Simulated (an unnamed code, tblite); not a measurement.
Forces on HfCp2Ph2 (C22H20Hf) at its r2SCAN-D4/def2-SVP geometry. Charge 0, multiplicity 1.

In the def2 sets Hf takes a core potential; there is no spin–orbit coupling. The xTB rows come from tblite. Single mean-field runs in def2-TZVP are fitted with def2-universal-jkfit. The restricted singlet is unstable towards broken spin symmetry in Hartree–Fock (as tested in another run); at PBE-D4/def2-TZVP, r2SCAN-D4/def2-TZVP this wasn't settled.

GFN2-xTB (tblite), largest force 1.19 eV/Å:

```xyz
43
positions Å, forces eV/Å
Hf   -0.734    0.416    0.098    1.040   -0.567   -0.128
C    -2.008   -1.706    0.681   -0.083    0.280   -0.254
C    -1.939   -1.684   -0.734   -0.115    0.197    0.169
C    -2.695   -0.574   -1.198    0.267    0.059    0.282
C    -3.239    0.088   -0.069    0.489   -0.048    0.090
C    -2.800   -0.599    1.098    0.244    0.125   -0.340
H    -1.526   -2.433    1.334   -0.349    0.052   -0.244
H    -1.382   -2.379   -1.362   -0.379    0.057    0.203
H    -2.815   -0.277   -2.241   -0.196   -0.249    0.298
H    -3.882    0.968   -0.092   -0.055   -0.411   -0.016
H    -3.049   -0.336    2.128   -0.161   -0.230   -0.314
C    -1.312    2.790   -0.445    0.102   -0.338    0.318
C     0.101    2.729   -0.584   -0.133   -0.178    0.333
C     0.656    2.493    0.698   -0.233    0.006   -0.062
C    -0.405    2.432    1.639   -0.006   -0.200   -0.351
C    -1.622    2.620    0.937    0.227   -0.318   -0.308
H    -2.032    2.967   -1.247    0.220    0.217    0.262
H     0.661    2.824   -1.513   -0.127    0.249    0.348
H     1.714    2.358    0.925   -0.331    0.308   -0.051
H    -0.299    2.245    2.708   -0.020    0.327   -0.273
H    -2.618    2.643    1.380    0.297    0.269   -0.070
C     0.595   -0.476    1.725   -0.136    0.233   -0.524
C     1.986   -0.507    1.478    0.189   -0.211    0.396
C     2.903   -0.998    2.416   -0.270    0.010    0.120
C     2.456   -1.454    3.659   -0.227    0.097   -0.184
C     1.087   -1.418    3.947    0.202    0.054   -0.245
C     0.181   -0.943    2.991    0.301   -0.031    0.123
H     2.384   -0.142    0.521   -0.149   -0.085    0.278
H     3.972   -1.016    2.176   -0.452    0.003    0.125
H     3.168   -1.832    4.399   -0.319    0.162   -0.316
H     0.724   -1.767    4.919    0.161    0.149   -0.406
H    -0.884   -0.939    3.257    0.382    0.009   -0.056
C     0.367   -0.051   -1.845   -0.165   -0.058    0.576
C     1.243   -1.160   -1.853    0.142   -0.015   -0.468
C     1.913   -1.576   -3.011   -0.176    0.218   -0.056
C     1.712   -0.898   -4.217   -0.169    0.130    0.238
C     0.835    0.191   -4.250    0.138   -0.209    0.209
C     0.183    0.603   -3.082    0.170   -0.219   -0.180
H     1.412   -1.736   -0.933   -0.093    0.179   -0.261
H     2.591   -2.435   -2.970   -0.290    0.373   -0.042
H     2.230   -1.220   -5.125   -0.230    0.147    0.388
H     0.663    0.726   -5.191    0.076   -0.237    0.393
H    -0.497    1.464   -3.154    0.215   -0.307   -0.001
```

PBE-D4/def2-TZVP (unnamed code), largest force 0.15 eV/Å:

```
Hf -0.024 0.009 0.001
C 0.087 -0.098 0.076
C 0.062 -0.098 -0.093
C -0.031 0.022 -0.115
C -0.087 0.102 -0.014
C -0.062 0.031 0.131
H -0.054 0.101 -0.080
H -0.061 0.096 0.083
H 0.023 -0.030 0.129
H 0.086 -0.093 0.005
H 0.039 -0.031 -0.127
C -0.108 0.045 -0.101
C 0.097 -0.012 -0.107
C 0.139 0.018 0.034
C 0.025 -0.012 0.121
C -0.123 0.009 0.066
H 0.091 -0.027 0.102
H -0.074 -0.026 0.111
H -0.134 0.002 -0.032
H -0.015 0.013 -0.135
H 0.116 -0.016 -0.055
C 0.050 -0.027 0.100
C 0.014 -0.007 0.002
C -0.028 0.001 -0.004
C -0.004 -0.002 0.006
C 0.009 0.000 -0.010
C 0.032 -0.001 0.002
H -0.046 -0.035 0.090
H -0.085 0.001 0.018
H -0.067 0.035 -0.063
H 0.026 0.025 -0.073
H 0.099 0.002 -0.031
C 0.034 -0.035 -0.109
C 0.003 -0.003 0.002
C -0.013 0.023 -0.001
C -0.005 0.005 -0.003
C 0.009 -0.012 0.009
C 0.022 -0.021 -0.005
H -0.019 0.069 -0.089
H -0.056 0.074 -0.003
H -0.048 0.031 0.075
H 0.014 -0.042 0.073
H 0.066 -0.087 0.014
```

r2SCAN-D4/def2-TZVP (unnamed code), largest force 0.38 eV/Å:

```
Hf -0.023 0.011 0.003
C 0.039 -0.065 -0.004
C 0.025 -0.060 -0.011
C -0.034 0.023 -0.020
C -0.053 0.013 -0.033
C -0.042 0.025 0.065
H -0.153 0.262 -0.225
H -0.179 0.249 0.220
H 0.051 -0.091 0.351
H 0.233 -0.278 0.009
H 0.089 -0.084 -0.347
C -0.052 0.031 -0.058
C 0.062 0.005 -0.016
C 0.063 0.016 -0.010
C -0.014 0.014 0.030
C -0.030 0.025 0.063
H 0.240 -0.066 0.270
H -0.195 -0.052 0.318
H -0.364 0.032 -0.082
H -0.039 0.048 -0.365
H 0.330 -0.029 -0.151
C 0.204 -0.109 0.205
C 0.039 -0.034 0.081
C -0.065 0.001 0.014
C -0.041 0.019 -0.036
C 0.027 0.015 -0.048
C 0.098 -0.022 0.031
H -0.127 -0.106 0.281
H -0.314 0.004 0.072
H -0.223 0.117 -0.224
H 0.107 0.100 -0.281
H 0.313 -0.003 -0.087
C 0.159 -0.107 -0.253
C 0.020 -0.002 -0.085
C -0.040 0.054 -0.011
C -0.032 0.022 0.048
C 0.017 -0.037 0.044
C 0.068 -0.067 -0.048
H -0.058 0.180 -0.273
H -0.201 0.259 -0.015
H -0.161 0.102 0.273
H 0.052 -0.159 0.274
H 0.201 -0.256 0.032
```

Wall-clock times with 43 atoms in the input: PBE-D4/def2-TZVP single point in the unnamed code, 8 s on one NVIDIA H100 GPU, with 2 threads; r2SCAN-D4/def2-TZVP single point in the unnamed code, 12 s on one NVIDIA H100 GPU, with 2 threads. They ran on 2 threads of AMD EPYC 7R13, plus one NVIDIA H100 GPU. Each time covers all that its run computed. The hosts and some GPUs were shared, so the times are rough. The unnamed code was a development build.
